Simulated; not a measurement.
Two isomers of C2H5NTe: A = `C=NC[TeH]`, B = `C[Te]C=N`.

Isolated molecules relaxed with PBE0-D4/def2-TZVP; ΔE leaves out vibrations. CCSD(T)/CBS adds triple-zeta CCSD(T) − MP2 to the extrapolated MP2 energy (def2 sets, frozen cores). DFT in def2-TZVPP. Elements past krypton have def2 core potentials. For Te outer-core shells are correlated without core-valence functions, which leaves a few kJ/mol of doubt a bond. Each species was taken in one conformer, which may not be the lowest.

(1) Which is lower in electronic energy at CCSD(T)/CBS, and by how much? (Estimate.)

(2) Give E(B) − E(A) in kJ/mol with r2SCAN-D4, MP2/def2-TZVPP, PBE-D4, HF/def2-TZVPP, PBE0-D4, B2PLYP, CCSD(T)/def2-TZVPP. (An estimate is asked.)

Largest T1 diagnostic: 0.012.

## Answers

(1) The calculation gave: B, by 33.5 kJ/mol.

(2) Computed: r2SCAN-D4 -32.8, MP2/def2-TZVPP -33.8, PBE-D4 -30.2, HF/def2-TZVPP -28.7, PBE0-D4 -29.1, B2PLYP -32.2, CCSD(T)/def2-TZVPP -30.3. None reverses the order clearly.

Wall times of runs on species here (9 atoms): PBE-D4/def2-TZVPP single point (2 runs), 1.4 to 2.1 s each; CCSD(T)/def2-TZVPP single point (2 runs), 78 s to 2.1 min each. They ran on 4 threads of Arm Neoverse V1 or Arm Neoverse V2. The hosts were shared, so the times are rough. The program was a development build.
